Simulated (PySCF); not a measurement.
PySCF input file for Al(F)(OMe)(SiH3) (CH6AlFOSi), SMILES C[O][Al]([F])[SiH3], PBE/def2-TZVP. Geometry optimised at B3LYP-D3(BJ)/def2-SVP. The structure was generated by enumeration; whether it is a known compound was not checked. Other conformers were not sampled.

```python
import numpy as np
from pyscf import gto, scf, dft, lo
from pyscf.data import radii
from pyscf.prop.polarizability import rks as pol

mol = gto.M(
    atom='''
    Al   -0.32523283    0.07070118   -0.02575031
    F    -1.95275148    0.32805740   -0.30560265
    O     0.49160711   -1.06780777   -0.96598867
    C     0.29960533   -1.97676349   -2.01212997
    H     0.55715768   -2.99997004   -1.68495474
    H    -0.74350779   -1.98949756   -2.37848143
    H     0.95590833   -1.72655714   -2.86482759
    Si    0.85540352    1.31836571    1.68827935
    H     0.99810137    2.75085048    1.28442627
    H     2.22009823    0.75650823    1.91161570
    H     0.10889439    1.28295731    2.98217820
    ''',
    basis='def2-TZVP',
    charge=0,
    spin=0,
    max_memory=1600,
    verbose=4,
)
mf = dft.RKS(mol, xc='pbe').density_fit(auxbasis='def2-universal-jkfit')
mf.grids.level = 3
mf.conv_tol = 1e-10
mf.max_cycle = 100
mf.kernel()
mf.analyze()

# [left out here: the lines that compute and print the populations, bond orders and multipoles]
```

Output:

```
[...]
MO #133 energy= 2.22739282319402   occ= 0
MO #134 energy= 2.25694888396843   occ= 0
MO #135 energy= 2.27017225070376   occ= 0
MO #136 energy= 2.2992050802929    occ= 0
MO #137 energy= 2.32482454033222   occ= 0
MO #138 energy= 2.3786335591661    occ= 0
MO #139 energy= 2.39098011770846   occ= 0
MO #140 energy= 2.41400667342264   occ= 0
MO #141 energy= 2.45805066952657   occ= 0
MO #142 energy= 2.48346664821555   occ= 0
MO #143 energy= 2.50793969286434   occ= 0
MO #144 energy= 2.57375075736449   occ= 0
MO #145 energy= 2.58419136254683   occ= 0
MO #146 energy= 2.7202214560833    occ= 0
MO #147 energy= 2.7213232234962    occ= 0
MO #148 energy= 2.75215704340524   occ= 0
MO #149 energy= 2.76110992246809   occ= 0
MO #150 energy= 2.88820576115747   occ= 0
MO #151 energy= 2.97735677099087   occ= 0
MO #152 energy= 3.02031196941796   occ= 0
MO #153 energy= 3.10211173210124   occ= 0
MO #154 energy= 3.19229008071425   occ= 0
MO #155 energy= 3.19851576761638   occ= 0
MO #156 energy= 3.24166418404412   occ= 0
MO #157 energy= 3.30100774577518   occ= 0
MO #158 energy= 3.38445978452872   occ= 0
MO #159 energy= 3.42793182883582   occ= 0
MO #160 energy= 3.44474200763425   occ= 0
MO #161 energy= 3.46765981758197   occ= 0
MO #162 energy= 3.49961786575157   occ= 0
MO #163 energy= 3.55849595578341   occ= 0
MO #164 energy= 3.91492143551984   occ= 0
MO #165 energy= 4.05305249574219   occ= 0
MO #166 energy= 4.07994132972518   occ= 0
MO #167 energy= 4.21828263182795   occ= 0
MO #168 energy= 4.40367843199593   occ= 0
MO #169 energy= 5.03851507082699   occ= 0
MO #170 energy= 5.04927795958684   occ= 0
MO #171 energy= 5.23298755486048   occ= 0
MO #172 energy= 5.23981333376924   occ= 0
MO #173 energy= 5.65898332953446   occ= 0
MO #174 energy= 5.72156920062314   occ= 0
MO #175 energy= 5.94872136576364   occ= 0
MO #176 energy= 6.02357872606549   occ= 0
MO #177 energy= 6.06120147709949   occ= 0
MO #178 energy= 6.12950171635902   occ= 0
MO #179 energy= 6.31197301258628   occ= 0
MO #180 energy= 6.39379269926348   occ= 0
MO #181 energy= 6.65127052566528   occ= 0
MO #182 energy= 6.73803222165701   occ= 0
MO #183 energy= 6.74551584464578   occ= 0
MO #184 energy= 6.75202329332855   occ= 0
MO #185 energy= 6.75965067919198   occ= 0
MO #186 energy= 6.76081023623104   occ= 0
MO #187 energy= 6.7683911669462    occ= 0
MO #188 energy= 6.77157042316983   occ= 0
MO #189 energy= 6.80181341583276   occ= 0
MO #190 energy= 6.99792209107969   occ= 0
MO #191 energy= 7.64419860348865   occ= 0
MO #192 energy= 8.18157162988345   occ= 0
MO #193 energy= 8.20742033329479   occ= 0
MO #194 energy= 8.36496331549341   occ= 0
MO #195 energy= 8.46592236639665   occ= 0
MO #196 energy= 8.52614670807517   occ= 0
MO #197 energy= 9.03008134258413   occ= 0
MO #198 energy= 9.46146241040058   occ= 0
MO #199 energy= 9.60816851253277   occ= 0
MO #200 energy= 10.3799581774328   occ= 0
MO #201 energy= 22.0649617524693   occ= 0
MO #202 energy= 43.4120249904197   occ= 0
MO #203 energy= 56.3994967775607   occ= 0
 ** Mulliken pop on meta-lowdin orthogonal AOs  **
 ** Mulliken pop  **
pop of  0 Al 1s           1.99997
pop of  0 Al 2s           1.99935
pop of  0 Al 3s           0.78134
pop of  0 Al 4s           0.00727
pop of  0 Al 5s           0.00028
pop of  0 Al 2px          1.99975
pop of  0 Al 2py          1.99972
pop of  0 Al 2pz          1.99972
pop of  0 Al 3px          0.35427
pop of  0 Al 3py          0.37453
pop of  0 Al 3pz          0.42626
pop of  0 Al 4px          0.01169
pop of  0 Al 4py          0.00520
pop of  0 Al 4pz          0.00641
pop of  0 Al 5px          0.00069
pop of  0 Al 5py          0.00043
pop of  0 Al 5pz          0.00067
pop of  0 Al 6px          0.00067
pop of  0 Al 6py          0.00029
pop of  0 Al 6pz          0.00021
pop of  0 Al 3dxy         0.01207
pop of  0 Al 3dyz         0.00353
pop of  0 Al 3dz^2        0.00633
pop of  0 Al 3dxz         0.01216
pop of  0 Al 3dx2-y2      0.00923
pop of  0 Al 4dxy         0.00133
pop of  0 Al 4dyz         0.00110
pop of  0 Al 4dz^2        0.00135
pop of  0 Al 4dxz         0.00131
pop of  0 Al 4dx2-y2      0.00223
pop of  0 Al 4f-3         0.00085
pop of  0 Al 4f-2         0.00081
pop of  0 Al 4f-1         0.00064
pop of  0 Al 4f+0         0.00049
pop of  0 Al 4f+1         0.00056
pop of  0 Al 4f+2         0.00060
pop of  0 Al 4f+3         0.00055
pop of  1 F 1s            1.99995
pop of  1 F 2s            1.84099
pop of  1 F 3s            0.00180
pop of  1 F 4s            0.00027
pop of  1 F 5s            0.00004
pop of  1 F 2px           1.85617
pop of  1 F 2py           1.90037
pop of  1 F 2pz           1.90241
pop of  1 F 3px           0.00110
pop of  1 F 3py           0.00204
pop of  1 F 3pz           0.00225
pop of  1 F 4px           0.00080
pop of  1 F 4py           0.00012
pop of  1 F 4pz           0.00010
pop of  1 F 3dxy          0.00138
pop of  1 F 3dyz          0.00009
pop of  1 F 3dz^2         0.00083
pop of  1 F 3dxz          0.00141
pop of  1 F 3dx2-y2       0.00235
pop of  1 F 4dxy          0.00024
pop of  1 F 4dyz          0.00002
pop of  1 F 4dz^2         0.00017
pop of  1 F 4dxz          0.00025
pop of  1 F 4dx2-y2       0.00047
pop of  1 F 4f-3          0.00003
pop of  1 F 4f-2          0.00001
pop of  1 F 4f-1          0.00000
pop of  1 F 4f+0          0.00001
pop of  1 F 4f+1          0.00003
pop of  1 F 4f+2          0.00002
pop of  1 F 4f+3          0.00004
pop of  2 O 1s            1.99993
pop of  2 O 2s            1.58990
pop of  2 O 3s            0.00254
pop of  2 O 4s            0.00058
pop of  2 O 5s            0.00009
pop of  2 O 2px           1.81992
pop of  2 O 2py           1.59497
pop of  2 O 2pz           1.55546
pop of  2 O 3px           0.00516
pop of  2 O 3py           0.00368
pop of  2 O 3pz           0.00357
pop of  2 O 4px           0.00063
pop of  2 O 4py           0.00056
pop of  2 O 4pz           0.00036
pop of  2 O 3dxy          0.00137
pop of  2 O 3dyz          0.00166
pop of  2 O 3dz^2         0.00054
pop of  2 O 3dxz          0.00124
pop of  2 O 3dx2-y2       0.00093
pop of  2 O 4dxy          0.00022
pop of  2 O 4dyz          0.00018
pop of  2 O 4dz^2         0.00008
pop of  2 O 4dxz          0.00017
pop of  2 O 4dx2-y2       0.00013
pop of  2 O 4f-3          0.00006
pop of  2 O 4f-2          0.00025
pop of  2 O 4f-1          0.00035
pop of  2 O 4f+0          0.00013
pop of  2 O 4f+1          0.00004
pop of  2 O 4f+2          0.00026
pop of  2 O 4f+3          0.00008
pop of  3 C 1s            1.99985
pop of  3 C 2s            1.01403
pop of  3 C 3s            0.00295
pop of  3 C 4s            0.00120
pop of  3 C 5s            0.00010
pop of  3 C 2px           1.13654
pop of  3 C 2py           0.99519
pop of  3 C 2pz           0.94684
pop of  3 C 3px           0.00338
pop of  3 C 3py           0.00355
pop of  3 C 3pz           0.00428
pop of  3 C 4px           0.00037
pop of  3 C 4py           0.00049
pop of  3 C 4pz           0.00050
pop of  3 C 3dxy          0.00147
pop of  3 C 3dyz          0.00178
pop of  3 C 3dz^2         0.00238
pop of  3 C 3dxz          0.00203
pop of  3 C 3dx2-y2       0.00181
pop of  3 C 4dxy          0.00009
pop of  3 C 4dyz          0.00009
pop of  3 C 4dz^2         0.00004
pop of  3 C 4dxz          0.00014
pop of  3 C 4dx2-y2       0.00012
pop of  3 C 4f-3          0.00011
pop of  3 C 4f-2          0.00008
pop of  3 C 4f-1          0.00036
pop of  3 C 4f+0          0.00002
pop of  3 C 4f+1          0.00030
pop of  3 C 4f+2          0.00091
pop of  3 C 4f+3          0.00032
pop of  4 H 1s            0.87855
pop of  4 H 2s            0.00423
pop of  4 H 3s            0.00263
pop of  4 H 2px           0.00014
pop of  4 H 2py           0.00058
pop of  4 H 2pz           0.00023
pop of  5 H 1s            0.88830
pop of  5 H 2s            0.00431
pop of  5 H 3s            0.00262
pop of  5 H 2px           0.00071
pop of  5 H 2py           0.00016
pop of  5 H 2pz           0.00020
pop of  6 H 1s            0.87864
pop of  6 H 2s            0.00423
pop of  6 H 3s            0.00263
pop of  6 H 2px           0.00036
pop of  6 H 2py           0.00018
pop of  6 H 2pz           0.00042
pop of  7 Si 1s           1.99998
pop of  7 Si 2s           1.99955
pop of  7 Si 3s           1.14080
pop of  7 Si 4s           0.00256
pop of  7 Si 5s           0.00027
pop of  7 Si 2px          1.99978
pop of  7 Si 2py          1.99978
pop of  7 Si 2pz          1.99978
pop of  7 Si 3px          0.90016
pop of  7 Si 3py          0.91257
pop of  7 Si 3pz          0.94076
pop of  7 Si 4px          0.00669
pop of  7 Si 4py          0.00647
pop of  7 Si 4pz          0.00610
pop of  7 Si 5px          0.00032
pop of  7 Si 5py          0.00033
pop of  7 Si 5pz          0.00034
pop of  7 Si 6px          0.00006
pop of  7 Si 6py          0.00006
pop of  7 Si 6pz          0.00006
pop of  7 Si 3dxy         0.00418
pop of  7 Si 3dyz         0.00407
pop of  7 Si 3dz^2        0.00285
pop of  7 Si 3dxz         0.00567
pop of  7 Si 3dx2-y2      0.00428
pop of  7 Si 4dxy         0.00058
pop of  7 Si 4dyz         0.00033
pop of  7 Si 4dz^2        0.00175
pop of  7 Si 4dxz         0.00103
pop of  7 Si 4dx2-y2      0.00190
pop of  7 Si 4f-3         0.00059
pop of  7 Si 4f-2         0.00033
pop of  7 Si 4f-1         0.00013
pop of  7 Si 4f+0         0.00013
pop of  7 Si 4f+1         0.00086
pop of  7 Si 4f+2         0.00034
pop of  7 Si 4f+3         0.00010
pop of  8 H 1s            1.03929
pop of  8 H 2s            0.00305
pop of  8 H 3s            0.00039
pop of  8 H 2px           0.00004
pop of  8 H 2py           0.00259
pop of  8 H 2pz           0.00018
pop of  9 H 1s            1.04075
pop of  9 H 2s            0.00315
pop of  9 H 3s            0.00043
pop of  9 H 2px           0.00243
pop of  9 H 2py           0.00041
pop of  9 H 2pz           0.00007
pop of  10 H 1s           1.04018
pop of  10 H 2s           0.00309
pop of  10 H 3s           0.00040
pop of  10 H 2px          0.00068
pop of  10 H 2py          0.00001
pop of  10 H 2pz          0.00216
 [note: PySCF takes these on meta-Lowdin orbitals]
 ** Mulliken atomic charges  **
charge of    0Al =      0.97614
charge of    1F =     -0.51578
charge of    2O =     -0.58504
charge of    3C =     -0.12132
charge of    4H =      0.11363
charge of    5H =      0.10369
charge of    6H =      0.11354
charge of    7Si =      0.05443
charge of    8H =     -0.04553
charge of    9H =     -0.04724
charge of   10H =     -0.04651
Dipole moment(X, Y, Z, Debye):  0.91493, -0.63302, -0.34994
Mulliken charges [ 0.5476 -0.3199 -0.2665 -0.2114  0.1178  0.1192  0.1177 -0.0867 -0.0075
 -0.0047 -0.0056] spin [0. 0. 0. 0. 0. 0. 0. 0. 0. 0. 0.]
lowdin charges [-0.0894 -0.0168  0.1028 -0.3707  0.1083  0.1079  0.1083  0.0856 -0.0117
 -0.0119 -0.0123] spin [0. 0. 0. 0. 0. 0. 0. 0. 0. 0. 0.]
meta_lowdin charges [ 0.9761 -0.5158 -0.585  -0.1213  0.1136  0.1037  0.1135  0.0544 -0.0455
 -0.0472 -0.0465] spin [0. 0. 0. 0. 0. 0. 0. 0. 0. 0. 0.]
IAO charges [ 1.0831 -0.5497 -0.6222 -0.2036  0.1417  0.1297  0.1416  0.0955 -0.0709
 -0.073  -0.0721] spin [0. 0. 0. 0. 0. 0. 0. 0. 0. 0. 0.]
bond order Al1-F2: Mayer 1.122, Wiberg (Lowdin) 1.708
bond order Al1-O3: Mayer 1.295, Wiberg (Lowdin) 1.621
bond order Al1-C4: Mayer 0.048, Wiberg (Lowdin) 0.198
bond order O3-C4: Mayer 0.981, Wiberg (Lowdin) 1.551
bond order C4-H5: Mayer 0.962, Wiberg (Lowdin) 0.938
bond order C4-H6: Mayer 0.959, Wiberg (Lowdin) 0.933
bond order C4-H7: Mayer 0.962, Wiberg (Lowdin) 0.938
bond order Al1-Si8: Mayer 0.938, Wiberg (Lowdin) 1.135
bond order Si8-H9: Mayer 0.934, Wiberg (Lowdin) 0.939
bond order Si8-H10: Mayer 0.938, Wiberg (Lowdin) 0.942
bond order Si8-H11: Mayer 0.937, Wiberg (Lowdin) 0.941
dipole / D [ 0.9149 -0.633  -0.3499] traceless quadrupole (Buckingham) / D A [[-8.1439  2.1833 -1.9461]
 [ 2.1833  3.986   0.2549]
 [-1.9461  0.2549  4.158 ]]
ESP charges [ 0.9678 -0.4241 -0.4718 -0.1143  0.0886  0.0822  0.089  -0.4078  0.0654
  0.0599  0.065 ]
Isotropic polarizability 74.8356055639
Polarizability anisotropy 11.4579363619
 [note: PySCF forms this from the diagonal elements alone (xx 67.58, yy 76.38, zz 80.54 bohr^3), so it depends on the orientation. The off-diagonal elements are large here (xy 2.60, xz 4.49, yz 16.09 bohr^3), and the true, rotation-invariant anisotropy is much larger.]
```

The run converged.
